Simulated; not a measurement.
Reactions of orthosilicic acid, H4O4Si.

Program: an electronic-structure code. Geometries: PBE0-D4/def2-TZVP. ΔE: electronic, gas phase. CBS: MP2 limit from def2 TZ/QZ plus the TZ coupled-cluster correction, frozen cores. This one scheme is used for every species. No spin–orbit coupling; open shells (•) take unrestricted orbitals. def2 core potentials past Kr. For Ga, In outer-core shells are correlated without core-valence functions, which leaves a few kJ/mol of doubt a bond. Scalar relativity is left out up to krypton. One conformer a species, not always the lowest. Close contacts that the SMILES don't draw, and that count in the energies: O···In 2.38 Å in `[CH3][In]([F])[O][Si](O)(O)O`; Ga···O 2.20 Å in `O[Si](O)(O)[O][GaH2]`.

(1) Order these by ΔE at CCSD(T)/CBS, lowest first. (Estimate.)
A. `O[Si](O)(O)O` + `C[O][In]([CH3])[F]` → `[CH3][In]([F])[O][Si](O)(O)O` + CH₃OH
B. `O[Si](O)(O)O` + CH₃OH → `CO[Si](O)(O)O` + H₂O
C. `O[Si](O)(O)O` + `C=CS` → `C=CS[Si](O)(O)O` + H₂O
D. `O[Si](O)(O)O` + `OC(O)CF` → `O[Si](O)(O)CF` + `OC(O)O`
E. `O[Si](O)(O)O` + `C=C` → `C=C[Si](O)(O)O` + H₂O
F. `O[Si](O)(O)O` + `Cc1ccc(N(C)C)cc1` → `CN(C)[Si](O)(O)O` + `Cc1ccc(O)cc1`
G. `O[Si](O)(O)O` + `[OH][GaH2]` → `O[Si](O)(O)[O][GaH2]` + H₂O
H. `O[Si](O)(O)O` + `F[C](F)F`• → `[O][Si](O)(O)O`• + `FC(F)F`

Largest T1 diagnostic: 0.016, for `C[O][In]([CH3])[F]`.

Answers

(1) A (-0.55 eV), G (-0.31 eV), B (+0.05 eV), C (+0.57 eV), H (+0.70 eV), F (+0.83 eV), E (+1.14 eV), D (+1.56 eV).

Wall times of runs on species here: PBE0-D4/def2-TZVP vibrational analysis (17 runs), 0.8 s to 4.1 min each. They ran on 2 to 4 threads of various AMD EPYC, Arm Neoverse and Intel Xeon processors (where recorded), plus one NVIDIA H100 GPU for 4 of the runs. Some shared hosts and GPUs; development build.
